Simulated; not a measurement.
`CC[Si](O)(F)F` → `CCF` + `O[Si]F` at 600 K and 1 bar (silylene formation by 1,1-elimination).

Computed with an electronic-structure code on PBE0-D4/def2-TZVP structures; ΔE is electronic, products minus reactants. CCSD(T)/CBS adds triple-zeta CCSD(T) − MP2 to the extrapolated MP2 energy (def2 sets, frozen cores). This one scheme is used for every species. Each species was taken in one conformer, which may not be the lowest.

```tsv
species	CCSD(T)/CBS energy (Eh)	H − E (kJ/mol)	S (J/(mol·K))
`CC[Si](O)(F)F`	-643.77545	297.3	472.3
`CCF`	-178.90141	214.6	316.1
`O[Si]F`	-464.72778	73.4	309.1
```

H − E and S are ideal-gas, rigid-rotor, harmonic terms from PBE0-D4/def2-TZVP, for one conformer and one mirror image of each species. 1 Eh = 2625.50 kJ/mol, R = 8.31446 J/(mol·K).

Problem. By hand: ΔE, ΔH, ΔS and ΔG.

Solution. ΔE = (-178.90141) + (-464.72778) − (-643.77545) = 0.14626 Eh = 384.0 kJ/mol. Δ(H − E) = 214.6 + 73.4 − 297.3 = -9.3, so ΔH = 374.7 kJ/mol. ΔS = 316.1 + 309.1 − 472.3 = 152.9 J/(mol·K). ΔG = 374.7 − 600 × (152.9)/1000 = 283.0 kJ/mol.

Problem. By hand: the equilibrium constant, and the temperature at which ΔG would vanish if ΔH and ΔS stayed fixed.

Solution. log₁₀ K = −ΔG/(RT ln 10) = -24.6. ΔG = 0 at ΔH/ΔS = 2451 K.

The number of gas molecules changes by +1, which sets the sign of ΔS. A doubt of 5 kJ/mol in ΔE shifts log₁₀ K by 0.4 here. Other conformers and mirror images would add mixing entropy, several J/(mol·K) or more a flexible species. Modes under 60 cm⁻¹, often nearly free rotors, make the harmonic entropy too high. These are equilibria of isolated gas molecules and say nothing of rates. Largest T1 diagnostic: 0.015 (customary marks: 0.02 for closed shells, 0.045 for open ones).

Wall times of runs on species here (4 to 12 atoms): PBE0-D4/def2-TZVP relaxation (3 runs), 8 to 30 s each; PBE0-D4/def2-TZVP vibrational analysis (3 runs), 25 s to 3.2 min each. They ran on 2 to 4 threads of Arm Neoverse V2 (where recorded). Some hosts were shared, so the times are rough. The program was a development build.
